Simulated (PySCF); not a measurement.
## Ionisation energy of Ac⁷³⁺ by level of theory

Ac⁷³⁺ [Ne] 3s2 3p4 (3P) → Ac⁷⁴⁺ [Ne] 3s2 3p3 (4S), as a difference of total energies. All numbers are calculated (PySCF 2.14, the spin-free X2C one-electron Hamiltonian (Gaussian nucleus), in an uncontracted even-tempered set (17 s from 23 bohr⁻², ratio 2.5; 13 p from 30 bohr⁻², ratio 2.5; 4 d from 120 bohr⁻², ratio 2.7; 4 f from 180 bohr⁻², ratio 2.7)). Correlated levels: outer shells: 1s2 frozen; virtual orbitals above 40 to 60 times the deepest correlated orbital energy dropped. The calculations carry no spin-orbit coupling.

| method | ionisation energy (eV) |
| --- | --- |
| UHF | 9534.4 |
| LDA | 9536.6 |
| PBE | 9538.9 |
| PBE0 | 9538.3 |
| r2SCAN | 9538.1 |
| PW91 | 9540.2 |
| B97-3 | 9538.0 |
| MP2 (outer shells) | 9535.8 |
| SCS-MP2 (outer shells) | 9535.8 |

Spin-orbit coupling is strong in these open shells (close to jj coupling). The scalar numbers leave it out and a first-order estimate fails, so it can dominate the gap to the real levels.

The ground level that NIST lists for one species does not belong to the high-spin term computed here, so part of any gap is the choice of state.

Breit and QED terms and the two-electron picture change are absent.

For comparison: 9290 ± 90 eV (theoretical estimate listed by NIST; NIST Atomic Spectra Database, ionization energies).
